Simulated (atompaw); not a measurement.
LDA (PW92) PAW (atompaw) dataset for Ni, scalar-relativistic all-electron reference.

atompaw 4.2.0.5 was run on this input:

```
Ni 28
LDA-PW scalarrelativistic loggrid 1500 logderivrange -10 5 376
4 4 3 0 0 0
4 0 1.5
4 1 0
3 2 8
0 0 0
c
c
v
v
c
v
v
v
2
1.15 0.90 0.80 1.10
n
n
y
2.2
n
bloechl sinc
3 0 troulliermartins
PWSCFOUT
UPFDX 0.0125d0 UPFXMIN -7.d0 UPFZMESH 28.d0
END
```

Command:

```bash
atompaw < Ni.input > Ni.log
```

Resulting log (summary file):

```
[... start of the log left out ...]

 Radial integration grid is logarithmic
 r0 =   2.9784097E-04 h =   8.3395472E-03   n =      1500 rmax =   8.0000000E+01

 Scalar relativistic calculation

 SCatom converged in   2 iterations
   nz     =  28.00
   delta  =       4.541975693803E-17

 Valence Electron Orbital energies:
  n  l      occupancy      energy
   3  0      2.0000000E+00 -8.4444267E+00
   4  0      1.5000000E+00 -7.0200956E-01
   3  1      6.0000000E+00 -5.5606598E+00
   4  1      0.0000000E+00 -3.2295394E-01
   3  2      8.0000000E+00 -9.9269869E-01

 Total energy
   Total                    :    -3035.83788362086307
   Valence                  :     -423.34672379115614

 PAW parameters:
       lmax =            2
         rc =    1.1563666091394360
        irc =          992
   rc_shape =   0.90034542903233505
    rc_vloc =   0.80109846755426073
    rc_core =    1.0999143981657395

iter nodes cp cpmin cpmax 999 1 4.7168636E+00 4.3913537E+00 1.0000000E+02
iter nodes del 999 1 -1.9976222271213453
bsolv iter cp 1000 5.0801019326965804
iter nodes cp cpmin cpmax 1000 1 5.0801019E+00 4.3913537E+00 1.0000000E+02
iter nodes del 1000 1 -1.1246716841785076
terminating projector 1000
```

The run stopped because the iteration for the Blöchl projector did not settle.

The run took about 2.4 s on one core of a shared server CPU.
